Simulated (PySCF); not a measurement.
C₂H₃N, charge -1, doublet, at a GFN2-xTB geometry (a state made from the parent by changing its charge; the spin is typed, not shown lowest); B3LYP/6-31G, IEF-PCM(acetonitrile) (PySCF).

The PySCF input:
```python
from pyscf import gto, scf, dft, solvent

mol = gto.Mole()
mol.atom = '''
    C    -1.147702    0.016102    0.008280
    C     0.346977   -0.398340    0.108332
    N     1.347631    0.284483   -0.095182
    H    -1.655971   -0.624788   -0.725576
    H    -1.636937   -0.144614    0.979074
    H    -1.336153    1.071447   -0.286891
'''
mol.basis = '6-31g'
mol.charge = -1
mol.spin = 1
mol.verbose = 4
mol.build()

mf = dft.UKS(mol)
mf.xc = 'b3lyp'
mf = mf.PCM()
mf.with_solvent.method = 'IEF-PCM'
mf.with_solvent.eps = 35.688
mf.with_solvent.vdw_scale = 1.1
mf.kernel()
mf.analyze()
```

Output, abridged:

```
PySCF version 2.14.0

[INPUT] verbose = 4
[INPUT] num. atoms = 6
[INPUT] num. electrons = 23
[INPUT] charge = -1
[INPUT] spin (= nelec alpha-beta = 2S) = 1
[INPUT] symmetry False subgroup None
[INPUT] Mole.unit = angstrom
[INPUT] Symbol           X                Y                Z      unit          X                Y                Z       unit  Magmom
[INPUT]  1 C     -1.147702000000   0.016102000000   0.008280000000 AA   -2.168842452616   0.030428370058   0.015646932311 Bohr   0.0
[INPUT]  2 C      0.346977000000  -0.398340000000   0.108332000000 AA    0.655691501523  -0.752753504459   0.204717810526 Bohr   0.0
[INPUT]  3 N      1.347631000000   0.284483000000  -0.095182000000 AA    2.546653506974   0.537594957095  -0.179867911988 Bohr   0.0
[INPUT]  4 H     -1.655971000000  -0.624788000000  -0.725576000000 AA   -3.129331660222  -1.180678205915  -1.371139922557 Bohr   0.0
[INPUT]  5 H     -1.636937000000  -0.144614000000   0.979074000000 AA   -3.093362613167  -0.273280853778   1.850181715682 Bohr   0.0
[INPUT]  6 H     -1.336153000000   1.071447000000  -0.286891000000 AA   -2.524963230516   2.024741386987  -0.542145417603 Bohr   0.0

nuclear repulsion = 56.6708532442504
number of shells = 21
number of NR pGTOs = 78
number of NR cGTOs = 33
basis = 6-31g
ecp = {}

******** <class 'pyscf.solvent._attach_solvent.PCMUKS'> ********
method = PCMUKS
initial guess = minao
damping factor = 0
level_shift factor = 0
DIIS = <class 'pyscf.scf.diis.CDIIS'>
diis_start_cycle = 1
diis_space = 8
diis_damp = 0
SCF conv_tol = 1e-09
SCF conv_tol_grad = None
SCF max_cycles = 50
direct_scf = True
direct_scf_tol = 1e-13
number electrons alpha = 12  beta = 11
XC library pyscf.dft.libxc version 7.1.2
    S. Lehtola, C. Steigemann, M. J. T. Oliveira, and M. A. L. Marques,  SoftwareX 7, 1–5 (2018)
XC functionals = b3lyp
    P. J. Stephens, F. J. Devlin, C. F. Chabalowski, and M. J. Frisch,  J. Phys. Chem. 98, 11623 (1994)
radial grids:
    Treutler-Ahlrichs [JCP 102, 346 (1995); DOI:10.1063/1.469408] (M4) radial grids

becke partition: Becke, JCP 88, 2547 (1988); DOI:10.1063/1.454033
pruning grids: <function nwchem_prune>
grids dens level: 3
symmetrized grids: False
atomic radii adjust function: <function treutler_atomic_radii_adjust>
small_rho_cutoff = 0
******** <class 'pyscf.solvent.pcm.PCM'> (In testing) ********

WARN: PCM is an experimental feature. It is still in testing.
Features and APIs may be changed in the future.

lebedev_order = 29 (302 grids per sphere)
eps = 35.688
frozen = False
Set gradient conv threshold to 3.16228e-05
tot grids = 71568
PCM E_diel = -0.000363002525044701
Solvent Energy = -0.000363002525044701
init E= -132.718733747713

PCM E_diel = -0.143991664108581
Solvent Energy = -0.143991664108581
cycle= 1 E= -132.682819068926  delta_E= 0.0359  |g|= 0.356  |ddm|= 1.89
PCM E_diel = -0.111414197427296
Solvent Energy = -0.111414197427296
cycle= 2 E= -132.624297319619  delta_E= 0.0585  |g|= 0.509  |ddm|= 1.23
PCM E_diel = -0.128622906408708
Solvent Energy = -0.128622906408708
cycle= 3 E= -132.742096605925  delta_E= -0.118  |g|= 0.127  |ddm|= 0.79
PCM E_diel = -0.12528917434005
Solvent Energy = -0.12528917434005
cycle= 4 E= -132.750383902337  delta_E= -0.00829  |g|= 0.0137  |ddm|= 0.132
PCM E_diel = -0.125373150485634
Solvent Energy = -0.125373150485634
cycle= 5 E= -132.750470904909  delta_E= -8.7e-05  |g|= 0.00728  |ddm|= 0.0308
PCM E_diel = -0.125294409784927
Solvent Energy = -0.125294409784927
cycle= 6 E= -132.750500359296  delta_E= -2.95e-05  |g|= 0.00183  |ddm|= 0.00753
PCM E_diel = -0.125335003947166
Solvent Energy = -0.125335003947166
cycle= 7 E= -132.750503949194  delta_E= -3.59e-06  |g|= 0.000323  |ddm|= 0.006
PCM E_diel = -0.125331201720348
Solvent Energy = -0.125331201720348
cycle= 8 E= -132.750504383268  delta_E= -4.34e-07  |g|= 0.000103  |ddm|= 0.00168
PCM E_diel = -0.125330010520457
Solvent Energy = -0.125330010520457
cycle= 9 E= -132.750504438184  delta_E= -5.49e-08  |g|= 2.52e-05  |ddm|= 0.00063
PCM E_diel = -0.125330175783145
Solvent Energy = -0.125330175783145
cycle= 10 E= -132.750504440857  delta_E= -2.67e-09  |g|= 5.46e-06  |ddm|= 0.000135
PCM E_diel = -0.12533020297787
Solvent Energy = -0.12533020297787
cycle= 11 E= -132.750504440929  delta_E= -7.17e-11  |g|= 1.7e-06  |ddm|= 2.16e-05
PCM E_diel = -0.125330095560717
Solvent Energy = -0.125330095560717
Extra cycle  E= -132.750504440928  delta_E= 4.55e-13  |g|= 2.73e-06  |ddm|= 5.9e-06
converged SCF energy = -132.750504440928  <S^2> = 0.75246374  2S+1 = 2.0024622
**** SCF Summaries ****
Total Energy =                        -132.750504440928239
Nuclear Repulsion Energy =              56.670853244250353
One-electron Energy =                 -296.493949584185430
Two-electron Energy =                  107.197921994567551
Two-electron Coulomb Energy =          126.271385881520629
DFT Exchange-Correlation Energy =      -19.073463886953075
**** MO energy ****
                             alpha | beta                alpha | beta
MO #1   energy= -14.2341206347444  | -14.2247570822236  occ= 1 | 1
MO #2   energy= -10.150892946641   | -10.1468094354491  occ= 1 | 1
MO #3   energy= -10.1304122914451  | -10.1250378953634  occ= 1 | 1
MO #4   energy= -0.817520490413581 | -0.799694990056897 occ= 1 | 1
MO #5   energy= -0.677003012502871 | -0.667453326093247 occ= 1 | 1
MO #6   energy= -0.428247937827757 | -0.409905080164182 occ= 1 | 1
MO #7   energy= -0.385442639808758 | -0.382134609853034 occ= 1 | 1
MO #8   energy= -0.379728799499536 | -0.371871846391555 occ= 1 | 1
MO #9   energy= -0.300480072596381 | -0.274571218890554 occ= 1 | 1
MO #10  energy= -0.247785851392922 | -0.236234869821754 occ= 1 | 1
MO #11  energy= -0.245722897843195 | -0.205673912154825 occ= 1 | 1
MO #12  energy= -0.0675879617064434 | 0.0467298183130906 occ= 1 | 0
MO #13  energy= 0.0927693953797715 | 0.104899576044552  occ= 0 | 0
MO #14  energy= 0.144201951570204  | 0.148446444648584  occ= 0 | 0
MO #15  energy= 0.186382154417745  | 0.194552101020601  occ= 0 | 0
MO #16  energy= 0.195986003807193  | 0.200177920214355  occ= 0 | 0
MO #17  energy= 0.283146818586489  | 0.294115414257988  occ= 0 | 0
MO #18  energy= 0.385827522107276  | 0.396451664450167  occ= 0 | 0
MO #19  energy= 0.595704548361751  | 0.599307555541252  occ= 0 | 0
MO #20  energy= 0.60380478055026   | 0.626110901915478  occ= 0 | 0

To work with the spin densities directly, `use mulliken_meta_spin()` only printing them here.

 ** Mulliken spin pop alpha/beta on meta-lowdin orthogonal AOs **
 ** Mulliken Spin Density (per AO)  **
spin_pop of  0 C 1s       -0.00000
spin_pop of  0 C 2s        0.04161
spin_pop of  0 C 3s        0.00017
spin_pop of  0 C 2px       0.06767
spin_pop of  0 C 2py      -0.00112
spin_pop of  0 C 2pz       0.00634
spin_pop of  0 C 3px       0.00008
spin_pop of  0 C 3py       0.00014
spin_pop of  0 C 3pz       0.00005
spin_pop of  1 C 1s       -0.00000
spin_pop of  1 C 2s        0.11483
spin_pop of  1 C 3s        0.01144
spin_pop of  1 C 2px      -0.01776
spin_pop of  1 C 2py       0.24287
spin_pop of  1 C 2pz       0.01785
spin_pop of  1 C 3px      -0.00057
spin_pop of  1 C 3py       0.00355
spin_pop of  1 C 3pz       0.00022
spin_pop of  2 N 1s       -0.00000
spin_pop of  2 N 2s        0.00824
spin_pop of  2 N 3s        0.00062
spin_pop of  2 N 2px       0.10304
spin_pop of  2 N 2py       0.33087
spin_pop of  2 N 2pz       0.02799
spin_pop of  2 N 3px       0.00342
spin_pop of  2 N 3py       0.00711
spin_pop of  2 N 3pz       0.00016
spin_pop of  3 H 1s       -0.00565
spin_pop of  3 H 2s        0.00148
spin_pop of  4 H 1s       -0.00565
spin_pop of  4 H 2s        0.00148
spin_pop of  5 H 1s        0.03409
spin_pop of  5 H 2s        0.00543
 ** Mulliken Spin Density (per atom)  **
spin density of  0 C =      0.11493
spin density of  1 C =      0.37244
spin density of  2 N =      0.48145
spin density of  3 H =     -0.00417
spin density of  4 H =     -0.00417
spin density of  5 H =      0.03952
 ** Mulliken pop alpha/beta on meta-lowdin orthogonal AOs **
 ** Mulliken pop       alpha | beta **
pop of  0 C 1s        0.99994 | 0.99994
pop of  0 C 2s        0.54678 | 0.50517
pop of  0 C 3s        0.00136 | 0.00119
pop of  0 C 2px       0.57080 | 0.50314
pop of  0 C 2py       0.54874 | 0.54986
pop of  0 C 2pz       0.55808 | 0.55173
pop of  0 C 3px       0.00180 | 0.00172
pop of  0 C 3py       0.00195 | 0.00181
pop of  0 C 3pz       0.00166 | 0.00161
pop of  1 C 1s        0.99995 | 0.99995
pop of  1 C 2s        0.65518 | 0.54036
pop of  1 C 3s        0.01722 | 0.00578
pop of  1 C 2px       0.45515 | 0.47291
pop of  1 C 2py       0.72700 | 0.48412
pop of  1 C 2pz       0.46051 | 0.44266
pop of  1 C 3px       0.01012 | 0.01069
pop of  1 C 3py       0.00717 | 0.00362
pop of  1 C 3pz       0.00134 | 0.00112
pop of  2 N 1s        0.99996 | 0.99996
pop of  2 N 2s        0.80973 | 0.80149
pop of  2 N 3s        0.01115 | 0.01053
pop of  2 N 2px       0.78013 | 0.67709
pop of  2 N 2py       0.84467 | 0.51379
pop of  2 N 2pz       0.59046 | 0.56248
pop of  2 N 3px       0.00623 | 0.00281
pop of  2 N 3py       0.00943 | 0.00232
pop of  2 N 3pz       0.00215 | 0.00198
pop of  3 H 1s        0.44217 | 0.44782
pop of  3 H 2s        0.00477 | 0.00329
pop of  4 H 1s        0.44216 | 0.44781
pop of  4 H 2s        0.00477 | 0.00329
pop of  5 H 1s        0.47896 | 0.44487
pop of  5 H 2s        0.00852 | 0.00309
In total            12.00000 | 11.00000
 ** Mulliken atomic charges   ( Nelec_alpha | Nelec_beta ) **
charge of  0C =     -0.34728  (     3.23111      3.11617 )
charge of  1C =     -0.29484  (     3.33364      2.96120 )
charge of  2N =     -0.62635  (     4.05390      3.57245 )
charge of  3H =      0.10194  (     0.44694      0.45112 )
charge of  4H =      0.10197  (     0.44693      0.45110 )
charge of  5H =      0.06456  (     0.48748      0.44796 )

WARN: System has nonzero charge -1; the dipole moment is origin-dependent.
Location of origin: [0. 0. 0.]

Dipole moment(X, Y, Z, Debye): -5.87328,  0.05632,  0.04967
```
